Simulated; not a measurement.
Strength of the O–K bond: KOH → OH + K

Species: KOH `[OH][K]`, singlet; OH, doublet; K atom, doublet. 

Shapes, held fixed at every level: PBE0-D4/def2-TZVP. Programs: an electronic-structure code. The zero-point and thermal change to 298 K, harmonic and unscaled (PBE0-D4/def2-TZVP), is -4.5 kJ/mol.

(1) Estimate ΔH(298 K) of this reaction.

Results:

(1) The highest level, CCSD(T)/def2-TZVPP, gives ΔH(298 K) = +309.8 kJ/mol; the levels span +144.3 to +335.8. The column of differences is taken from that level and isn't an error. Hartree–Fock misses the correlation of the pair that is broken and comes out low. No measured value is set beside it here. Open shells run unrestricted unless RO is named. Correlated rows may include outer-core shells of K, which these sets cover unevenly. Core time is wall time times threads, on shared x86 and Arm servers, and rough.

| level | kind | ΔH(298 K) (kJ/mol) | less CCSD(T)/def2-TZVPP | core time (sum over the molecules) |
| --- | --- | --- | --- | --- |
| HF/def2-SVP | Hartree–Fock | +144.3 | -165.5 | – |
| r2SCAN0-D4/def2-TZVPP | global hybrid | +306.0 | -3.8 | 6.3 s |
| wB97M-V/def2-TZVPP | range-separated hybrid | +335.8 | +26.0 | 13 s |
| B2PLYP/def2-TZVPP | double hybrid | +321.9 | +12.1 | 5.3 s |
| CCSD(T)/def2-SVP | coupled cluster or CI | +270.0 | -39.8 | 1.8 s |
| CCSD/def2-TZVPP | coupled cluster or CI | +299.1 | -10.7 | – |
| CCSD(T)/def2-TZVPP | coupled cluster or CI | +309.8 | 0.0 | 5.1 s |

Run times: 15 timed runs behind this (inputs of 2 to 3 atoms) took 0.45 to 11 s of wall time each (median 1.5 s), on 2 threads of AMD EPYC 7R13 (where recorded). Of these: CCSD(T)/def2-SVP single point (3 runs), 0.45 to 0.7 s each; PBE0-D4/def2-TZVP vibrational analysis (2 runs), 2.7 to 11 s each. The times give a sense of scale, and aren't a controlled comparison. Some hosts were shared, so the times are rough. The program was a development build.
